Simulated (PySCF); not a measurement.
The aim was a calculation of C2H8AsGa, singlet, geometry from GFN2-xTB (such geometries of metal compounds can be far from the true shape) with SCAN/6-31G (PySCF).

Input for PySCF:
```python
from pyscf import gto, scf, dft

mol = gto.M(
    atom='''
Ga    0.41134409   -0.56738828    0.35285170
C     2.18358417   -1.24807119   -0.44447018
H     2.08508967   -2.27947158   -0.80004424
H     2.98808853   -1.24152256    0.29780563
H     2.50593038   -0.63357006   -1.29263499
C    -0.31834019   -1.52571280    2.02293460
H    -0.59825314   -2.55939518    1.79183208
H    -1.20733864   -1.02234374
H     0.42763898   -1.56773446    2.82282014
As   -0.83362992    1.28794510   -0.69983659
H    -2.06946727    0.43296341   -0.53463662
H    -0.56503154    0.60062655   -2.01929770
''',
    basis='6-31g',
    verbose=4,
)

mf = dft.RKS(mol)
mf.xc = 'scan'
mf.kernel()
```

Output, abridged:

```
Traceback (most recent call last):
  File "input.py", line 3, in <module>
  File "site-packages/pyscf/gto/mole.py", line 119, in M
  File "site-packages/pyscf/gto/mole.py", line 2558, in build
  File "site-packages/pyscf/gto/mole.py", line 394, in format_atom
  File "site-packages/pyscf/gto/mole.py", line 394, in <listcomp>
  File "site-packages/pyscf/gto/mole.py", line 372, in str2atm
ValueError: Coordinates error in H    -1.20733864   -1.02234374
```

What went wrong, and how is it mended?

The z coordinate of atom 8 was lost. The program stops before any SCF cycle: `ValueError: Coordinates error in H    -1.20733864   -1.02234374`. Mend: give three coordinates.
```diff
-H    -1.20733864   -1.02234374
+H    -1.20733864   -1.02234374    2.41957394
```
The mended run converges to -4241.33024 Eh.
